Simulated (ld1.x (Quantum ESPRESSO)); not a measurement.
# Plane-wave convergence, ultrasoft potential for erbium

Er (Z = 68), ultrasoft, made with ld1.x (Quantum ESPRESSO) 7.5 (PBE, scalar-relativistic). Core [Kr] 4d10, reference 4f11 5s2 5p6 5d1 6s2 6p0. Waves: 5s (bound): rcut 1.60, rcutus 1.80 bohr; 6s (bound): rcut 1.60, rcutus 1.80 bohr; 5p (bound): rcut 1.90, rcutus 2.15 bohr; 6p (bound, empty): rcut 1.90, rcutus 2.15 bohr; 5d (bound): rcut 2.05, rcutus 2.35 bohr; 5d channel at 2.85 Ry: rcut 2.05, rcutus 2.35 bohr; 4f (bound): rcut 1.10, rcutus 1.35 bohr; 4f channel at 0.45 Ry: rcut 1.10, rcutus 1.35 bohr. Local part: all-electron potential smoothed inside 1.45 bohr (lloc = -2). Core correction: a·sin(br)/r model core inside 1.00 bohr. Augmentation charge: PSQ, inside the norm-conserving radii.

The pseudo-atom Hamiltonian at the reference potential is diagonalised in spherical Bessel functions j_l(qr) that vanish at 20 bohr, with q² up to the cutoff. All-electron valence levels (Ry): 5s -4.1173, 6s -0.3244, 5p -2.1872, 6p -0.0980, 5d -0.1533, 4f -0.6969.

Problem. How do the lowest levels (Ry) of each channel move with the cutoff, and are there ghosts?

Solution.

```json
{"cutoff (Ry)": "8", "s #1": "-4.0200", "s #2": "-0.3058", "p #1": "-2.0806", "p #2": "-0.0804", "p #3": "0.0502", "d #1": "-0.1167", "d #2": "0.0528", "f #1": "0.0972", "Σ f·Δε (mRy)": "9643.9"}
{"cutoff (Ry)": "21", "s #1": "-4.1170", "s #2": "-0.3238", "p #1": "-2.1868", "p #2": "-0.0964", "p #3": "0.0450", "d #1": "-0.1532", "d #2": "0.0498", "f #1": "0.0971", "Σ f·Δε (mRy)": "8739.0"}
{"cutoff (Ry)": "40", "s #1": "-4.1173", "s #2": "-0.3244", "p #1": "-2.1872", "p #2": "-0.0980", "p #3": "0.0445", "d #1": "-0.1533", "d #2": "0.0498", "f #1": "-0.4750", "Σ f·Δε (mRy)": "2441.9"}
{"cutoff (Ry)": "70", "s #1": "-4.1173", "s #2": "-0.3244", "p #1": "-2.1872", "p #2": "-0.0980", "p #3": "0.0445", "d #1": "-0.1533", "d #2": "0.0498", "f #1": "-0.6936", "Σ f·Δε (mRy)": "37.2"}
{"cutoff (Ry)": "110", "s #1": "-4.1173", "s #2": "-0.3244", "p #1": "-2.1872", "p #2": "-0.0980", "p #3": "0.0445", "d #1": "-0.1533", "d #2": "0.0498", "f #1": "-0.6966", "Σ f·Δε (mRy)": "3.8"}
{"cutoff (Ry)": "200", "s #1": "-4.1173", "s #2": "-0.3244", "p #1": "-2.1872", "p #2": "-0.0980", "p #3": "0.0445", "d #1": "-0.1533", "d #2": "0.0498", "f #1": "-0.6969", "Σ f·Δε (mRy)": "0.3"}
{"cutoff (Ry)": "400", "s #1": "-4.1173", "s #2": "-0.3244", "p #1": "-2.1872", "p #2": "-0.0980", "p #3": "0.0445", "d #1": "-0.1533", "d #2": "0.0498", "f #1": "-0.6969", "Σ f·Δε (mRy)": "0.0"}
```

Result: no extra level below or beside the all-electron valence levels (s, p, d, f tested); 10 mRy is reached at 100 Ry and 1 mRy at 160 Ry.

Test run stopped at test 1 of 7 (negative rho).

Timing: the run behind this took 1.2 s of wall time on one thread (processor not recorded).
